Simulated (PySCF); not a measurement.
Start geometry of `[NH3]->[Mo](<-[NH3])(<-[NH3])(<-[C-]#[O+])(<-[C-]#[O+])<-[C-]#[O+]` (mer-Mo(NH3)3(CO)3) from GFN2-xTB (Å):
```
atom  x, y, z in Å
Mo1   -0.2027   -0.0679    0.0115
N2    -0.2690   -0.0259    2.3128
H3    -1.0640   -0.6478    2.5561
H4    -0.3719    0.9217    2.6568
H5     0.6042   -0.3578    2.7109
N6    -0.2548    0.0211   -2.3277
H7    -0.4926    0.9174   -2.6535
H8    -0.9063   -0.6480   -2.6102
H9     0.6357   -0.2390   -2.6892
N10    2.0599   -0.0469    0.0368
H11    2.3933   -0.9987    0.0371
H12    2.4393    0.4436    0.8469
H13    2.3451    0.4673   -0.8411
C14   -2.2297    0.0735    0.0149
O15   -3.3367    0.0677   -0.0068
C16   -0.2431    1.9928    0.0274
O17   -0.3044    3.1238    0.0022
C18   -0.3794   -1.9139    0.0088
O19   -0.4858   -3.0896   -0.0091
```

Question: What comes out of this run: PySCF, PBE0-D3(BJ)/def2-SVP geometry optimisation, gas phase, def2 core potentials past Kr?

Answer: 
```
atom  x, y, z in Å
Mo1   -0.2759    0.0066    0.0017
N2    -0.1412   -0.0209    2.2840
H3    -0.9056   -0.6150    2.5988
H4    -0.3043    0.8973    2.6926
H5     0.7086   -0.3946    2.7099
N6    -0.1234    0.0204   -2.2790
H7    -0.3897    0.9260   -2.6606
H8    -0.8115   -0.6477   -2.6204
H9     0.7673   -0.2360   -2.7085
N10    2.0833   -0.0424    0.0167
H11    2.4731   -0.9837    0.0182
H12    2.4637    0.4385    0.8316
H13    2.4770    0.4405   -0.7908
C14   -2.1915    0.0554   -0.0061
O15   -3.3641    0.0822   -0.0076
C16   -0.4443    2.0031    0.0184
O17   -0.6826    3.1419    0.0303
C18   -0.5503   -1.9769   -0.0159
O19   -0.8514   -3.1012   -0.0288
```

The energy falls by 96.9 kJ/mol over 10 energy and gradient evaluations, the largest force component goes from 0.1733 to 1.4e-04 Eh/bohr, and the atoms move by 0.165 Å rms after alignment. The bond that changes most is Mo1–C18 (ends: molybdenum bonded to 3 C and 3 N; carbon bonded to Mo and O), which lengthens by 0.148 Å. Bonds longer at the end by more than 0.005 Å: 9 of 18; shorter: 7. Among the angles that change most is Mo1–N6–H9, from 109.4° to 118.4°. Rotational constants go from 1034, 842.5, 722.7 to 1031, 840.6, 710.5 MHz. The orientation of the end geometry is arbitrary; only internal coordinates are fixed.

The run used 202 basis functions and 95 SCF cycles in all. Hardware: one thread, Arm Neoverse V1 (aarch64), on a shared host. Cost: 5.0 min of wall time, 0.96 GiB resident at most.

PBE0-D3(BJ)/def2-SVP frequencies: not computed here.
